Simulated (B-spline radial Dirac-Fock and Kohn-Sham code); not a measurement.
**Subshell cross sections of Sg⁵⁺, photon energy 4000 eV**

System: the Sg⁵⁺ ion in the configuration [Rn] 5f14 6d1 (predicted ground configuration).

Method: a relativistic central-field model (Hartree-Slater potential of the initial state, Latter tail, multipole expansion of the photon field, Dirac-Fock thresholds). Computed with a radial atomic solver. The asymmetry parameter β is from the dipole term alone. Kinetic energies are from the vacuum level. Open shells are spread statistically over j, without multiplet splitting.

| subshell | electrons | binding (eV) | kinetic (eV) | σ (kb) | β |
| --- | --- | --- | --- | --- | --- |
| 4s | 2 | 2509.2 | 1490.8 | 7.89 | 1.20 |
| 4p1/2 | 2 | 2283.6 | 1716.4 | 8.12 | 1.26 |
| 4p3/2 | 4 | 1752.8 | 2247.2 | 33.0 | 1.26 |
| 4d3/2 | 4 | 1403.3 | 2596.7 | 42.7 | 1.11 |
| 4d5/2 | 6 | 1312.7 | 2687.3 | 59.4 | 1.32 |
| 4f5/2 | 6 | 851.7 | 3148.3 | 36.2 | 1.09 |
| 4f7/2 | 8 | 826.4 | 3173.6 | 44.4 | 1.07 |
| 5s | 2 | 665.8 | 3334.2 | 2.76 | 1.35 |
| 5p1/2 | 2 | 567.8 | 3432.2 | 2.88 | 1.57 |
| 5p3/2 | 4 | 425.8 | 3574.2 | 9.31 | 1.45 |
| 5d3/2 | 4 | 281.7 | 3718.3 | 9.65 | 1.30 |
| 5d5/2 | 6 | 260.7 | 3739.3 | 13.1 | 1.43 |
| 5f5/2 | 6 | 93.97 | 3906.0 | 5.24 | 1.14 |
| 5f7/2 | 8 | 90.36 | 3909.6 | 6.33 | 1.11 |
| 6s | 2 | 157.2 | 3842.8 | 0.652 | 1.38 |
| 6p1/2 | 2 | 122.5 | 3877.5 | 0.603 | 1.62 |
| 6p3/2 | 4 | 94.72 | 3905.3 | 1.69 | 1.48 |
| 6d3/2 | 0.4 | 58.17 | 3941.8 | 0.122 | 1.33 |
| 6d5/2 | 0.6 | 56.32 | 3943.7 | 0.164 | 1.46 |

Branching ratios of the spin-orbit partners (statistical value in brackets): 4p 4.06 (2.00), 4d 1.39 (1.50), 4f 1.23 (1.33), 5p 3.23 (2.00), 5d 1.36 (1.50), 5f 1.21 (1.33), 6p 2.81 (2.00), 6d 1.35 (1.50).
